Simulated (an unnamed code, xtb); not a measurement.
One start relaxed at several levels (xtb for GFN2-xTB, else the unnamed code in def2-TZVP; the unnamed code runs restricted): C2H6GaN (intended: SMILES [H]/N=[CH]\[GaH][CH3]), torsions set: N2-C3-Ga4-C5 = -120 deg, C3-Ga4-C5-H8 = 0 deg.

```xyz
10

H     -1.8379     0.8086    -1.8253
N     -1.0359     0.4302    -2.3634
C     -0.1742    -0.2498    -1.7033
Ga    -0.3720    -0.5582     0.2483
C      0.9621     0.0337     1.5684
H      0.6890    -0.6679    -2.2332
H     -1.9050    -0.2035     0.7870
H      1.8044     0.5415     1.0971
H      1.3525    -0.8632     2.0871
H      0.5170     0.7287     2.3373
```
Charge 0, spin multiplicity 1.

Bonds are judged by distance (1.2 times the sum of covalent radii, 1.32 for bridging hydrogen, 1.5 where pieces are held stiffly; atoms across a flat four-ring of two O, N, S or halogen bridges, and doubly bridged s-block atoms, are not joined).

```tsv
level	first stationary point	lowering from it (kcal/mol)	final structure	point group	C–Ga bonds (Å)	C–N bonds (Å)	C–H bonds (Å)	lowest mode (cm⁻¹)	rough cost (core-s, shared machine)
GFN2-xTB	minimum	0.0	same bonds	C1	2.044 to 2.076	1.257	1.094 to 1.095	41	-
PBE	minimum	0.0	same bonds	Cs	1.978 to 2.014	1.283	1.097 to 1.106	36	400
B3LYP (VWN5)	minimum	0.0	same bonds	Cs	1.980 to 2.012	1.274	1.090 to 1.097	38	900
```

The multiplicity was held at 1; other spin states were not compared, and one may lie lower.
